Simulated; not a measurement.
The numbers below are computed, except where a source is named.
Tc+, 42 electrons, occupied as [Kr] 4d5 5s1. Code: a radial shooting solver on a logarithmic mesh with Libxc functionals. Model: non-relativistic Kohn-Sham, exchange-only LDA, spin-polarised, spherical densities, point nucleus; open shells are filled with parallel spins first (spin-orbit coupling, left out, can overturn this in heavy ions); relativity is left out, which matters for an element this heavy.

Normalised radial functions P(r) = r R(r), r in bohr:

r         4s down  5s down
0.001167   0.0352   0.0105
0.001812   0.0531   0.0159
0.002791   0.0784   0.0234
0.004334   0.1136   0.0340
0.006676   0.1571   0.0470
0.01037    0.2042   0.0611
0.01597    0.2351   0.0703
0.02479    0.2130   0.0637
0.0385     0.0855   0.0254
0.0593    -0.1549  -0.0465
0.09207   -0.3812  -0.1139
0.1418    -0.2754  -0.0810
0.2202     0.2828   0.0869
0.3392     0.6104   0.1775
0.5267    -0.0755  -0.0453
0.8177    -1.0220  -0.2865
1.26      -0.9284  -0.0403
1.956     -0.3043   0.4553
3.013     -0.0350   0.6000
4.678     -0.0009   0.3672
7.205     0.0000   0.1101
11.19     0.0000   0.0114

4s down: eigenvalue -72.908 eV, 3 radial nodes at r = 0.0458, 0.181, 0.511 bohr, <r> = 1.08 bohr, 90 % of the charge inside 1.57 bohr. 5s down (empty): eigenvalue -7.169 eV, 4 radial nodes at r = 0.0457, 0.180, 0.496, 1.31 bohr, <r> = 3.37 bohr, 90 % of the charge inside 5.08 bohr.

Run time: the calculation behind this took 0.42 s (wall time) on one thread (processor not recorded).
